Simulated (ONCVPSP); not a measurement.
# Cutoff test, platinum, ONCV

ONCVPSP 4.0.1 input, shortened (lines: element, Z, core and valence counts, functional; n l f; lmax; l rc ep ncon nbas qcut; lloc lpopt rc5 dvloc0; l nproj debl; icmod fcfact rcfact), LDA (Perdew-Wang 92), scalar-relativistic:

```
  Pt 78.00   12    3  -001012      upf
    1    0    2.00
    2    0    2.00
    2    1    6.00
    3    0    2.00
    3    1    6.00
    3    2   10.00
    4    0    2.00
    4    1    6.00
    4    2   10.00
    4    3   14.00
    5    0    2.00
    5    1    6.00
    5    2    9.00
    6    0    0.75
    6    1    0.25
    2
    0    2.25    0.00    5   10    2.40
    1    2.60    0.00    4    8    3.10
    2    2.25    0.00    4    9    8.30
    2    5    2.25    0.00
    0    2    0.50
    1    2    3.70
    2    0    1.50
    1    0.40    0.00
```

Task: For each optimised wave give the share of its norm inside rc, the residual kinetic energy above qcut (Ha) and the cutoffs (Ha) for errors of 10, 1, 0.1 and 0.01 mHa per electron.

Result:

```tsv
wave	norm inside rc	residual KE	10 mHa	1 mHa	0.1 mHa	0.01 mHa
6s	0.300	8.0e-03	2.7	9.1	45.0	55.9
s projector 2	0.139	8.6e-03	2.7	14.1	65.1	75.3
6p	0.115	2.5e-05	0.6	2.7	4.1	6.7
p projector 2	0.142	1.4e-01	10.4	30.4	37.7	42.1
5d	0.811	1.6e-09	14.7	19.0	22.7	25.9
```

The occupied waves need 19 Ha and 45 Ha for 1 and 0.1 mHa. Note: ghosts flagged at negative energy: s at -23.9 eV; GHOST(+) flagged for p at 76.5 eV. A true bound ghost makes a file unfit for plane-wave use. 1 of 4 tests not solved or not reliable.

The ONCVPSP run behind this took 4 s of wall time on one thread (processor not recorded).
